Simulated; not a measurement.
Born–Oppenheimer molecular dynamics of CH5BrFNSi (10 atoms, charge 0, multiplicity 1). It starts at the highest image of a converged band. Of that band: Neighbouring images differ by up to 2.1 eV, so the band resolves the path poorly. A vibrational analysis at the climbing image gives one clearly imaginary mode, 1454i cm⁻¹: a first-order saddle point.

Computed with RKS PBE0-D4/def2-SVP.

| Item | Value |
| --- | --- |
| ensemble | NVE (velocity Verlet) |
| time step | 0.5 fs |
| steps asked | 200 |
| starting velocities drawn for | 100 K |
| seed | 9841 |

First frame:

```xyz
10
Properties=species:S:1:pos:R:3
C -1.179 -0.041 -0.546
N 0.146 -0.558 -0.252
Si 1.348 0.081 1.004
F 0.310 1.048 1.821
Br 2.795 1.514 0.016
H -1.135 0.754 -1.310
H -1.851 -0.837 -0.902
H -1.596 0.400 0.369
H 0.593 -1.042 -1.032
H 0.651 -1.369 0.835
```

(1) What does the run give?

(2) What happens to the structure?

(3) How do temperature and energy run in time?

## Answers

(1) All steps were run.

* steps done: 200
* time covered: 100 fs
* mean temperature over the second half: 783 K
* spread of the potential energy over the second half: 23.2 meV per atom
* mean potential energy of the second half above the start: -70.8 meV per atom

The conserved energy stayed within 0.98 meV per atom of its start (net change 0.21 meV per atom), so the integration is sound. The kinetic energy rose, since the run started high on the potential surface and went downhill. It ends in pieces (BrFSi + CH5N), so much of that is their flight and rotation, not heat. A run of 0.1 ps of so small a system gives no equilibrium averages. The orbitals stay closed-shell, which can raise the energy where a bond breaks towards radicals; this wasn't checked here.

(2) Between its relaxed ends the band would form N2–H10 and break Si3–H10. These pairs go: N2–H10 1.45 → 1.17 Å, Si3–H10 1.62 → 3.11 Å. In the last frame they stand as after the step (other bonds may differ from the relaxed reactants and products). Also parted: N2–Si3 1.85 → 2.31 Å. It ends as BrFSi + CH5N. Pairs count as bonded within 1.25 times the sum of covalent radii (0.12 Å more for H–H). The details hang on the random start.

(3) 
```json
{"time (fs)": "0.0", "T (K)": "100", "potential energy less start (eV)": "0.000", "conserved less start (meV/atom)": "0.00"}
{"time (fs)": "5.0", "T (K)": "79", "potential energy less start (eV)": "0.022", "conserved less start (meV/atom)": "0.01"}
{"time (fs)": "10.0", "T (K)": "124", "potential energy less start (eV)": "-0.024", "conserved less start (meV/atom)": "0.04"}
{"time (fs)": "15.0", "T (K)": "807", "potential energy less start (eV)": "-0.733", "conserved less start (meV/atom)": "-0.24"}
{"time (fs)": "20.0", "T (K)": "1142", "potential energy less start (eV)": "-1.080", "conserved less start (meV/atom)": "-0.25"}
{"time (fs)": "25.0", "T (K)": "1222", "potential energy less start (eV)": "-1.167", "conserved less start (meV/atom)": "-0.63"}
{"time (fs)": "30.0", "T (K)": "1447", "potential energy less start (eV)": "-1.396", "conserved less start (meV/atom)": "-0.31"}
{"time (fs)": "35.0", "T (K)": "1406", "potential energy less start (eV)": "-1.358", "conserved less start (meV/atom)": "-0.78"}
{"time (fs)": "40.0", "T (K)": "1054", "potential energy less start (eV)": "-0.988", "conserved less start (meV/atom)": "-0.22"}
{"time (fs)": "45.0", "T (K)": "1088", "potential energy less start (eV)": "-1.030", "conserved less start (meV/atom)": "-0.84"}
{"time (fs)": "50.0", "T (K)": "787", "potential energy less start (eV)": "-0.710", "conserved less start (meV/atom)": "0.02"}
{"time (fs)": "55.0", "T (K)": "889", "potential energy less start (eV)": "-0.823", "conserved less start (meV/atom)": "-0.70"}
{"time (fs)": "60.0", "T (K)": "326", "potential energy less start (eV)": "-0.232", "conserved less start (meV/atom)": "0.13"}
{"time (fs)": "65.0", "T (K)": "648", "potential energy less start (eV)": "-0.571", "conserved less start (meV/atom)": "-0.42"}
{"time (fs)": "70.0", "T (K)": "628", "potential energy less start (eV)": "-0.545", "conserved less start (meV/atom)": "0.09"}
{"time (fs)": "75.0", "T (K)": "521", "potential energy less start (eV)": "-0.433", "conserved less start (meV/atom)": "0.24"}
{"time (fs)": "80.0", "T (K)": "644", "potential energy less start (eV)": "-0.560", "conserved less start (meV/atom)": "0.16"}
{"time (fs)": "85.0", "T (K)": "897", "potential energy less start (eV)": "-0.819", "conserved less start (meV/atom)": "0.53"}
{"time (fs)": "90.0", "T (K)": "721", "potential energy less start (eV)": "-0.640", "conserved less start (meV/atom)": "0.21"}
{"time (fs)": "95.0", "T (K)": "883", "potential energy less start (eV)": "-0.807", "conserved less start (meV/atom)": "0.29"}
{"time (fs)": "100.0", "T (K)": "743", "potential energy less start (eV)": "-0.663", "conserved less start (meV/atom)": "0.21"}
```

The run took 4.2 min on 2 threads of AMD EPYC 9R45 96-Core Processor (Zen 5), on a shared host, peak memory 0.32 GiB.
